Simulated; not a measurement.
Reactions of C$_{2}$H$_{6}$O$_{2}$Si (`C[SiH](O)C=O`).

Gas-phase electronic energies from the program, PBE0-D4/def2-TZVP geometries. CBS: MP2 limit from def2 TZ/QZ plus the TZ coupled-cluster correction, frozen cores. This one scheme is used for every species. DFT in def2-TZVPP. def2 core potentials past Kr. For Sn outer-core shells are correlated without core-valence functions, which leaves a few kJ/mol of doubt a bond. Scalar relativity is left out up to krypton. One conformer a species, not always the lowest.

| reaction | PBE-D4 (kJ/mol) | B2PLYP (kJ/mol) | ωB97X-V (kJ/mol) |
| --- | --- | --- | --- |
| `C[SiH](O)C=O` + HCl → `O=C[SiH](O)Cl` + CH₄ | -104 | -109 | -106 |
| `C[SiH](O)C=O` + `[SiH3]N[SiH2]S` → `O=C[SiH](O)S` + `C[SiH2]N[SiH3]` | 2 | 4 | 4 |
| `C[SiH](O)C=O` + `[SnH4]` → `O=C[SiH](O)[SnH3]` + CH₄ | -20 | -8 | -3 |
| `C[SiH](O)C=O` + NH₃ → `C[SiH](N)O` + `C=O` | -61 | -74 | -72 |
| `C[SiH](O)C=O` + `C#CCO` → `C#CCOC=O` + `C[SiH2]O` | -52 | -54 | -54 |
| `C[SiH](O)C=O` + `C=C[SiH](O)O` → `C=C[Si@@H](O)O[Si@@H](C)O` + `C=O` | -126 | -142 | -141 |
| `C[SiH](O)C=O` → `CO[Si]OC` | 18 | 16 | 20 |
| `C[SiH](O)C=O` + H₂S → `O=C[SiH](O)S` + CH₄ | -72 | -68 | -66 |
| `C[SiH](O)C=O` + CH₃OH → `O=C[SiH](O)CO` + CH₄ | 4 | 10 | 8 |
| `C[SiH](O)C=O` + `CO[BH][ZnH]` → `CO[SiH](O)C=O` + `C[BH][ZnH]` | 52 | 43 | 41 |

Question: Give the CCSD(T)/CBS values in the same order. (An estimate is asked.)

Answer: the program gave: -106, 4, -11, -73, -46, -144, 21, -67, 10, 40 kJ/mol.

Largest T1 diagnostic: 0.016, for `CO[BH][ZnH]`.

Wall-clock times of runs on species here (2 to 18 atoms): PBE-D4/def2-TZVPP single point (24 runs), 0.2 to 7 s each on 2 to 4 threads, plus one NVIDIA H100 GPU for one of the runs; PBE0-D4/def2-TZVP vibrational analysis (17 runs), 1.5 s to 2.5 min each on 2 to 4 threads. They ran on various AMD EPYC, Arm Neoverse and Intel Xeon processors (where recorded). Some hosts and some GPUs were shared with other jobs. The program was a development build.
